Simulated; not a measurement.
Reactions of CH₈FNSi₂ (`C[SiH](F)[SiH2]N`).

Program: an electronic-structure code. Geometries: PBE0-D4/def2-TZVP. ΔE: electronic, gas phase. CCSD(T)/CBS is the MP2 limit (def2-TZVPP, def2-QZVPP) plus CCSD(T) − MP2 in def2-TZVPP, frozen cores. This one scheme is used for every species. DFT in def2-TZVPP. B3LYP here is the variant with VWN-RPA as its local correlation; programs differ in this. Triplets are unrestricted, without spin–orbit coupling. For Br outer-core shells are correlated without core-valence functions, which leaves a few kJ/mol of doubt a bond. Scalar relativity is left out up to krypton. One conformer a species, not always the lowest.

```
                                                                reaction  PBE-D4 (kcal/mol)  PBE0-D4 (kcal/mol)  B3LYP-D4 (kcal/mol)  CCSD(T)/CBS(def2) (kcal/mol)
                     `C[SiH](F)[SiH2]N` + H–F → `C[SiH](F)[SiH2]F` + NH₃              -18.7               -18.5                -20.3                         -19.3
               `C[SiH](F)[SiH2]N` → `[CH2]` (triplet) + `N[SiH2][SiH2]F`              117.3               115.3                113.8                         115.6
                               `C[SiH](F)[SiH2]N` → `C[Si]F` + `N[SiH3]`               44.8                47.3                 42.1                          43.2
                        `C[SiH](F)[SiH2]N` + H₂ → `N[SiH3]` + `C[SiH2]F`               -4.0                -5.9                 -7.5                          -8.1
            `C[SiH](F)[SiH2]N` + `[AlH3]` → `N[SiH2][AlH2]` + `C[SiH2]F`               -2.4                -2.6                 -1.8                          -2.7
                    `C[SiH](F)[SiH2]N` + HBr → `C[SiH](F)Br` + `N[SiH3]`              -25.0               -26.6                -27.5                         -29.2
                     `C[SiH](F)[SiH2]N` + H₂O → `C[SiH](F)[SiH2]O` + NH₃               -9.4                -9.1                -10.1                          -9.3
`C[SiH](F)[SiH2]N` + `S[SiH](Cl)Cl` → `N[SiH2][SiH2]F` + `CS[SiH](Cl)Cl`               12.4                12.9                 12.3                          13.0
                     `C[SiH](F)[SiH2]N` + H₂S → `N[SiH2][SiH](F)S` + CH₄              -19.6               -18.9                -18.5                         -17.8
                 `C[SiH](F)[SiH2]N` + `BBO` → `BBO[SiH](C)F` + `N[SiH3]`              -23.4               -25.7                -29.2                         -30.2
```

Largest T1 diagnostic: 0.014, for `C[Si]F`.

Wall-clock times of runs on species here (2 to 13 atoms): PBE0-D4/def2-TZVPP single point (23 runs), 0.05 to 9.5 s each on 2 to 4 threads; PBE-D4/def2-TZVPP single point (23 runs), 0.1 to 10 s each on 2 to 4 threads; CCSD(T)/def2-QZVPP single point (11 runs), 0.15 s to 2 min each on 2 to 4 threads; PBE0-D4/def2-TZVP relaxation (23 runs), 0.15 s to 1.7 min each on 2 to 4 threads; MP2/def2-QZVPP single point (12 runs), 6.5 to 74 s each on 2 to 4 threads, plus one NVIDIA H100 GPU for one of the runs; PBE0-D4/def2-TZVP vibrational analysis (22 runs), 0.15 s to 11 min each on 2 to 4 threads. They ran on various AMD EPYC, Arm Neoverse and Intel Xeon processors (where recorded). Some hosts and some GPUs were shared, so the times are rough. The program was a development build.
